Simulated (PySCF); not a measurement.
Spinor energies of Es⁹⁰⁺ (einsteinium, charge +90)

Start: [He] 2s2 2p5; 2p1/2 filled at m_j = -1/2, +1/2; 2p3/2 filled at m_j = -1/2, +1/2, +3/2. Calculated with PySCF 2.14 in an uncontracted even-tempered set (16 s from 94 bohr⁻², ratio 2.4; 14 p from 120 bohr⁻², ratio 2.4; 5 d from 410 bohr⁻², ratio 2.6; 4 f from 610 bohr⁻², ratio 2.6): generalised Hartree-Fock with the X2C-1e Hamiltonian and a Gaussian nucleus; one run each with spin-orbit coupling (SO) switched off, then screened by Boettger's factors.

| spinor shell | electrons | ε, spin-free (eV) | ε, screened SO (eV) | weight of nominal j (screened SO) | rms radius, screened SO (bohr) |
| --- | --- | --- | --- | --- | --- |
| 1s1/2 | 2 | -149889.1 | -149754.8 | 1.000 | 0.0136 |
| 2s1/2 | 2 | -36688.1 | -36650.2 | 1.000 | 0.0542 |
| 2p1/2 | 2 | -31642.7 | -35950.6 | 1.000 | 0.0449 |
| 2p3/2 | 3 | -31642.7 | -30200.9 | 1.000 | 0.0548 |

```
   quantity     spin-free   screened SO
E (hartree)  -20357.66370  -20520.29209
        M_J           3/2           3/2
       ⟨J²⟩         3.750         3.750
       ⟨L²⟩         2.000         2.104
       ⟨S²⟩         0.750         0.854
```

Each row is a mean over spinors that exchange with the open shell spreads, by up to 95.893 eV (2s1/2).

Breit and QED terms are absent; they matter most for the inner s and p1/2 levels.

Densities and radii are taken from the X2C orbitals without a picture-change correction, which distorts them close to the nucleus.

Without spin-orbit coupling the j labels of p, d and f shells carry no meaning; the spin-free column gives the mean over the occupied spinors of each nl shell.
